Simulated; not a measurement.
Reactions of H₅N₂OSTa, SMILES `[NH2][Ta]([NH2])([OH])=[S]`.

Calculated with an electronic-structure code (gas phase, PBE0-D4/def2-TZVP geometries, no zero-point term in ΔE). CCSD(T)/CBS is the MP2 limit (def2-TZVPP, def2-QZVPP) plus CCSD(T) − MP2 in def2-TZVPP, frozen cores. This one scheme is used for every species. Functionals use def2-TZVPP. def2 core potentials past Kr. For Ge, Ta, W outer-core shells are correlated without core-valence functions, which leaves a few kJ/mol of doubt a bond. Scalar relativity is left out up to krypton. One conformer a species, not always the lowest.

```
                                                                                                                 reaction  CCSD(T)/CBS(def2) (kJ/mol)
                                             `[NH2][Ta]([NH2])([OH])=[S]` + `NCBO` → `[NH2][Ta]([OH])([OH])=[S]` + `NBCN`                           ?
                         `[NH2][Ta]([NH2])([OH])=[S]` + `F[B](Cl)[GeH3]` → `[NH2][Ta]([NH2])(=[S])[Cl]` + `O[B](F)[GeH3]`                         -85
                                                   `[NH2][Ta]([NH2])([OH])=[S]` + H–F → `[NH2][Ta]([NH2])([F])=[S]` + H₂O                         -34
                                                   `[NH2][Ta]([NH2])([OH])=[S]` + HCl → `[NH2][Ta]([OH])(=[S])[Cl]` + NH₃                         -81
`[NH2][Ta]([NH2])([OH])=[S]` + `[NH]=[Ta]([NH2])([OH])[OH]` → `[NH2][Ta]([OH])([OH])=[S]` + `[NH]=[Ta]([NH2])([NH2])[OH]`                           2
                                                   `[NH2][Ta]([NH2])([OH])=[S]` + H₂O → `[NH2][Ta]([OH])([OH])=[S]` + NH₃                           ?
                                                  `[NH2][Ta]([NH2])([OH])=[S]` + HCl → `[NH2][Ta]([NH2])(=[S])[Cl]` + H₂O                         -36
      `[NH2][Ta]([NH2])([OH])=[S]` + `[OH][W](=[S])(=[S])[Cl]` → `[NH2][Ta]([OH])(=[S])[Cl]` + `[NH2][W]([OH])(=[S])=[S]`                         -33
                          `[NH2][Ta]([NH2])([OH])=[S]` + `[NH2][Ge][Cl]` → `[NH2][Ta]([OH])(=[S])[Cl]` + `[NH2][Ge][NH2]`                           ?
```

Problem. Fill in the missing values. (An estimate is asked.)

Solution. Computed: `[NH2][Ta]([NH2])([OH])=[S]` + `NCBO` → `[NH2][Ta]([OH])([OH])=[S]` + `NBCN`: -25.8 kJ/mol; `[NH2][Ta]([NH2])([OH])=[S]` + H₂O → `[NH2][Ta]([OH])([OH])=[S]` + NH₃: -49.3 kJ/mol; `[NH2][Ta]([NH2])([OH])=[S]` + `[NH2][Ge][Cl]` → `[NH2][Ta]([OH])(=[S])[Cl]` + `[NH2][Ge][NH2]`: -6.6 kJ/mol.

Largest T1 diagnostic: 0.022, for `[NH2][W]([OH])(=[S])=[S]`.

Wall times of runs on species here (2 to 11 atoms): CCSD(T)/def2-QZVPP single point (5 runs), 0.75 to 15 s each on 2 threads, plus one NVIDIA H100 GPU for one of the runs; MP2/def2-QZVPP single point (14 runs), 5 to 37 s each on 2 to 4 threads, plus one NVIDIA H100 GPU for 2 of the runs; PBE0-D4/def2-TZVP relaxation (19 runs), 0.65 s to 1.7 min each on 2 to 4 threads, plus one NVIDIA H100 GPU for 2 of the runs; PBE0-D4/def2-TZVP vibrational analysis (18 runs), 0.8 s to 4.7 min each on 2 to 4 threads, plus one NVIDIA H100 GPU for 2 of the runs. They ran on various AMD EPYC, Arm Neoverse and Intel Xeon processors (where recorded). Some hosts and some GPUs were shared, so the times are rough. The program was a development build.
